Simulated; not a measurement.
System: C3H4N2, charge 0, singlet. C3H4N2 (SMILES c1c[nH]cn1).
B3LYP-D3(BJ)/def2-TZVP minimum from the program:
```xyz
9

C     -0.8874    -0.7628     0.0372
C     -0.9742     0.5741    -0.2380
N      0.3184     1.0414    -0.1651
C      1.1165    -0.0185     0.1464
N      0.4190    -1.1204     0.2750
H     -1.6856    -1.4848     0.0778
H     -1.8048     1.2162    -0.4712
H      0.6159     1.9898    -0.3144
H      2.1839     0.0749     0.2645
```
Charge 0, spin multiplicity 1.

Wanted: atomisation energy (electronic, to ground-state atoms), in kcal/mol. Radicals and triplets start from unrestricted determinants; spin-orbit coupling is neglected. CBS(X,Y): correlation extrapolated as X^-3, Hartree-Fock from the larger set. A bracket is a step between two methods taken in the basis named. Functionals run without relativity, which enters their misses. Double hybrids freeze cores in their MP2 part. '+ core + X2C': CCSD(T) terms for core correlation (cc-pwCVTZ) and scalar relativity (cc-pVTZ-DK). For partners of very few electrons the exact lower level stands in for a higher one.

CCSD(T)/CBS(cc-pVTZ,cc-pVQZ) + [CCSDT(Q) - CCSD(T)]/cc-pVDZ + core + X2C gives 951.6 kcal/mol.

Question: How far off this value is PBE/def2-TZVPD, in which direction, and which of these levels come nearer: r2SCAN/def2-TZVPD, B3LYP/def2-TZVPD, wB97M-V/def2-TZVPD, B2PLYP/def2-TZVPD, CCSD(T)/CBS(cc-pVTZ,cc-pVQZ) + core + X2C?

Answer: PBE gives 993.9 kcal/mol, 42.3 kcal/mol above it. Differences of the others: r2SCAN/def2-TZVPD 1.2; B3LYP/def2-TZVPD -1.7; wB97M-V/def2-TZVPD 4.9; B2PLYP/def2-TZVPD -7.4; CCSD(T)/CBS(cc-pVTZ,cc-pVQZ) + core + X2C -0.9 kcal/mol. Nearer than PBE: r2SCAN/def2-TZVPD, B3LYP/def2-TZVPD, wB97M-V/def2-TZVPD, B2PLYP/def2-TZVPD, CCSD(T)/CBS(cc-pVTZ,cc-pVQZ) + core + X2C.
